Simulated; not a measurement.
Problem. The mean radii <r> (bohr) of the occupied orbitals of an atom or ion are listed with their occupations. Calculated with a radial shooting solver on a logarithmic mesh with Libxc functionals: Dirac Kohn-Sham, HCTH/407, spin-unpolarised, spherical densities, finite nucleus; Fermi nuclear charge, rms radius of each element as measured or else 0.836 A^(1/3) + 0.57 fm.

orbital  occ.       <r>
1s1/2       2  0.009324
2s1/2       2   0.03818
2p1/2       2   0.02928
2p3/2       4   0.04324
3s1/2       2    0.1017
3p1/2       2   0.09356
3p3/2       4    0.1184
3d3/2       4    0.1007
3d5/2       6    0.1074
4s1/2       2    0.2182
4p1/2       2    0.2132
4p3/2       4    0.2582
4d3/2       4    0.2492
4d5/2       6    0.2609
4f5/2       6    0.2398
4f7/2       8    0.2452
5s1/2       2    0.4297
5p1/2       2    0.4348
5p3/2       4    0.5218
5d3/2       4    0.5480
5d5/2       6    0.5731
6s1/2       2    0.8634
6p1/2       2    0.9124
5f5/2       6    0.6481
5f7/2       8    0.6632
6p3/2       4     1.133
6d3/2       4     1.403
6d5/2       6     1.500
7s1/2       1     2.022
7p1/2       2     2.388
7p3/2       1     3.303
7d3/2       1     8.813

Name the element and its charge. Open shells, if any, fill j = l - 1/2 first.

Solution. Z = 115, moscovium, charge 0: Mc in [Rn] 5f14 6d10 7s1 7p3 7d1. The 1s radius gives Z: for a bare nucleus <r> = (2 gamma + 1)/(2Z) with gamma = sqrt(1 - (Z/c)^2), 0.009077 bohr for Z = 115, and screening makes it slightly larger (0.009324 here). The occupations add up to 115, and the charge is Z minus that.

Timing: the run behind this took 0.34 s of wall time on one thread of AMD EPYC 7R43. The host was shared, so the time is rough.
